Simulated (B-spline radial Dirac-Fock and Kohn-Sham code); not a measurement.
## Np⁵⁺: M5-N45N45 lines in intermediate coupling

System: Np⁵⁺ in the configuration [Rn] 5f2.

Calculated with a B-spline atomic structure program, using relaxed Dirac-Fock hole states (ΔSCF) with Breit and QED corrections and a finite nucleus. The two-hole levels come from diagonalising the Coulomb interaction among the jj configurations; intensities are independent-particle Coulomb rates. Kinetic energies are from the vacuum level. Correlation and solid-state effects are left out. Open outer shells are spectators and are not coupled to the holes.

```
kinetic energy (eV)  J  leading jj holes (weight)  leading LS term (weight)
             1906.6  0                N4N4 (0.99)                ³P0 (0.51)
             1918.7  2                N4N4 (1.00)                ³F2 (0.61)
             1958.9  4                N4N5 (0.99)                ¹G4 (0.85)
             1959.7  1                N4N5 (1.00)                ³P1 (1.00)
             1961.8  2                N4N5 (1.00)                ³P2 (0.51)
             1966.5  3                N4N5 (1.00)                ³F3 (1.00)
             1996.3  0                N5N5 (0.99)                ¹S0 (0.51)
             2006.3  2                N5N5 (1.00)                ¹D2 (0.49)
             2010.5  4                N5N5 (0.99)                ³F4 (0.85)
```

The intensity is shared as follows: 2010.5 eV 26.7 %, 1958.9 eV 21.5 %, 2006.3 eV 18.9 %, 1966.5 eV 10.4 %, 1961.8 eV 9.9 %, 1959.7 eV 6.3 %, 1996.3 eV 5.5 %, 1918.7 eV 0.6 %, 1906.6 eV 0.2 %.

The strongest line, by its leading LS label ³F4, lies at 2010.5 eV. The mean weight of the leading component is 1.00 in jj and 0.70 in LS coupling, so jj labels describe these levels better.
